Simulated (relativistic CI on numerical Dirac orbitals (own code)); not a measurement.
# Level scheme of No⁶⁷⁺

These numbers are calculated, not measured: Dirac-Coulomb-Breit CI, orbitals from a KLI potential per configuration, QED by a radiative potential, unscaled Slater integrals (own radial code, finite nucleus).

Configurations in the expansion (outside the closed core [Ar] 3d10): 4s2 4p5, 4s2 4p4 4d, 4s 4p6, 4s2 4p4 4f, 4s 4p5 4d, 4s 4p5 4f, 4s2 4p3 4d 4f, 4s 4p4 4d2, 4p6 4d, 4p6 4f, 4s 4p4 4f2, 4s2 4p4 5s, 4p5 4d 4f, 4s2 4p3 4f 5s, 4s2 4p4 5p, 4s 4p4 4d 5s, 4p6 5s, 4s2 4p4 5d, 4s 4p5 5s, 4s2 4p4 5f, 4s2 4p4 5g, 4s 4p5 5p, 4p5 4f 5s, 4s 4p5 5d, 4s2 4p4 6s, 4s 4p5 5f, 4s2 4p4 6p, 4s2 4p3 4d2, 4s2 4p2 4d3, 4s2 4p2 4d2 4f, 4s 4p3 4d3, 4s 4p3 4d2 4f, 4s2 4p2 4d2 5s, 4p5 4d2, 4p4 4d3, 4p4 4d2 4f, 4p4 4d2 5s, 4p5 4d 5s, 4p4 4d 4f 5s, 4p4 4d 5s2, 4s2 4p3 5s2, 4s2 4p2 4d 5s2, 4s2 4p2 4f 5s2, 4s 4p3 4d 5s2, 4s 4p3 4f 5s2. Double excitations out of closed p, d and f shells are left out; levels of such configurations are missing from the list, as are those of other unlisted configurations, and high levels can miss mixing partners. These lack a partner that the ground configuration has and come out too high: 4s2 4p4 5p, 4s2 4p4 5d, 4s 4p5 5s, 4s2 4p4 5f, 4s2 4p4 5g.

The lowest level is 4s2 4p5 2P°_3/2, with 99 % of that term; Hund's rules for 4s2 4p5 give 2P° with J = 3/2, in agreement.

```
No.  Configuration  Term     J   E (eV)   %  Landé g  Lifetime (s)
  1        4s2 4p5   2P°   3/2    0.000  99    1.322              
  2     4s2 4p4 4d    4D   3/2  253.491  34    1.178      9.62e-11
  3     4s2 4p4 4d    4D   5/2  259.114  34    1.156      4.01e-11
  4     4s2 4p4 4d    4P   1/2  259.454  52    1.766      1.05e-11
  5     4s2 4p4 4d    2F   7/2  261.051  37    1.099      7.27e-03
  6     4s2 4p4 4d    2D   3/2  275.062  66    0.825      7.20e-11
  7     4s2 4p4 4d    2F   7/2  359.257  49    1.245      1.66e-07
  8     4s2 4p4 4d    4F   9/2  360.743  67    1.250      1.76e-07
  9     4s2 4p4 4d    2P   1/2  367.981  61    1.120      1.92e-12
 10     4s2 4p4 4d    2D   5/2  381.674  56    1.204      1.48e-09
 11     4s2 4p4 4d    2P   3/2  390.539  43    1.205      4.93e-13
 12     4s2 4p4 4d    2D   5/2  395.904  61    1.193      3.41e-13
 13    4s2 4p3 4d2   4F°   3/2  518.031  28    0.892      1.57e-11
 14    4s2 4p3 4d2   2F°   5/2  523.904  23    0.980      1.09e-11
 15    4s2 4p3 4d2   4D°   1/2  523.946  48    0.221      6.32e-12
 16    4s2 4p3 4d2   2G°   7/2  525.121  26    1.032      2.59e-11
 17        4s2 4p5   2P°   1/2  540.141  99    0.647      5.06e-10
 18    4s2 4p3 4d2   2P°   3/2  540.447  23    1.352      1.31e-11
 19    4s2 4p3 4d2   4G°   9/2  622.491  32    1.169      2.80e-11
 20    4s2 4p3 4d2   2F°   7/2  625.027  22    1.194      7.63e-12
 21    4s2 4p3 4d2   4D°   5/2  632.005  26    1.410      1.56e-11
 22    4s2 4p3 4d2   2F°   5/2  633.125  25    1.073      1.78e-12
 23    4s2 4p3 4d2   4D°   3/2  633.483  33    1.103      1.46e-12
 24    4s2 4p3 4d2   4P°   1/2  633.587  41    1.596      1.40e-12
 25    4s2 4p3 4d2   2H°  11/2  634.609  41    1.136      1.40e-10
 26    4s2 4p3 4d2   2F°   7/2  636.734  29    1.090      2.84e-12
 27    4s2 4p3 4d2   2G°   9/2  641.280  25    1.068      2.19e-12
 28    4s2 4p3 4d2   2G°   7/2  645.926  18    1.116      6.90e-13
 29    4s2 4p3 4d2   2F°   5/2  649.013  23    1.093      6.31e-13
 30    4s2 4p3 4d2   2P°   3/2  652.650  22    1.286      4.60e-13
 31    4s2 4p3 4d2   2F°   5/2  654.877  28    1.013      9.60e-13
 32    4s2 4p3 4d2   4F°   3/2  658.103  25    1.045      6.88e-13
 33    4s2 4p3 4d2   2P°   1/2  661.546  37    0.651      8.51e-13
 34     4s2 4p4 4f   2F°   5/2  667.602  40    0.994      5.76e-13
 35     4s2 4p4 4f   2D°   3/2  670.272  35    0.902      6.06e-13
 36     4s2 4p4 4f   4D°   1/2  674.926  52    0.292      5.77e-13
 37     4s2 4p4 4f   4F°   7/2  677.699  34    1.107      3.98e-13
 38     4s2 4p4 4f   2G°   9/2  687.333  23    1.080      2.55e-13
 39     4s2 4p4 4f   2F°   5/2  693.656  45    0.950      4.20e-13
 40     4s2 4p4 4f   4G°  11/2  698.176  61    1.207      2.86e-12
 41     4s2 4p4 4f   2G°   9/2  699.625  49    1.187      1.45e-12
 42     4s2 4p4 4f   2D°   3/2  706.984  49    1.024      1.51e-12
 43     4s2 4p4 4f   2F°   7/2  707.712  57    1.133      1.55e-12
 44     4s2 4p4 4f   2D°   5/2  710.645  39    1.096      1.50e-12
 45     4s2 4p4 4f   2F°   7/2  718.302  52    1.159      1.68e-12
```

Energies count from the lowest computed level; ° marks odd parity; lifetimes are radiative, by E1, M1, E2, M2, E3 decay to levels of this space only.

The mean weight of the leading LS term, summed over parents, in these 45 levels is 41 %, and that of the leading jj configuration (from the same eigenvectors) 92 %, so jj coupling describes them better and the LS labels are nominal.

At this charge energies of transitions that change n are usually good to better than 1 %, and those within a shell (Δn = 0) to a few per cent.

LS names give the leading component of a level, which can be under half, so a name can repeat, a term be missing and a line seem to break the LS rules.

The run behind this took 18 s on one thread of Arm Neoverse V1. The host was shared with other jobs.
